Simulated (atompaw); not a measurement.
# Building the PAW (atompaw) potential for Sb (Z = 51) (PBEsol, scalar-relativistic).

atompaw 4.2.0.5 input, output lines left out:

```
Sb 51
GGA-PBESOL scalarrelativistic loggrid 1500 logderivrange -5 5 251
5 5 4 0 0 0
5 1 2.5
0 0 0
c
c
c
c
v
c
c
c
v
c
v
2
2.05 1.60 1.45 1.35
y
-0.7
n
y
0.05
n
y
-0.25
n
custom rrkj vanderbiltortho gaussian
bessel
2.05
2.05
1.80
1.80
2.05
1.25
```

All-electron outer shells of the reference configuration (PBEsol, scalar-relativistic, ld1.x):

```tsv
shell	level (eV)	outermost node (bohr)	outermost maximum (bohr)
4s	-152.69	0.39	0.73
4p	-105.70	0.39	0.76
4d	-37.51	0.38	0.84
5s	-16.65	0.95	1.88
5p	-8.30	1.04	2.29
```

Question: Estimate the cutoffs (Ry, on a coarse ladder) from which the occupation-weighted sum of valence levels, in a spherical-Bessel basis at the reference potential, stays within 10 and 1 mRy of its value at 400 Ry.

Answer: 30 Ry and 45 Ry.

Question: What does a ghost test show?

Answer: Ghost state, extra bound levels that the all-electron valence spectrum of the same l lacks: p at -32.0 eV. A true bound ghost makes a file unfit for plane-wave use.

Question: Is the overlap operator S = 1 + Σ q|β⟩⟨β| positive definite (Bessel basis up to 400 Ry)?

Answer: Yes: its lowest eigenvalue is 0.37 (s channel).

Question: Which valence shell sets the plane-wave cutoff?

Answer: 4d: its level needs 30 Ry to come within 1 mRy, against 18 Ry for 5p.

Time and hardware: the atompaw run behind this needed 3.5 s of wall time on one thread (processor not recorded).
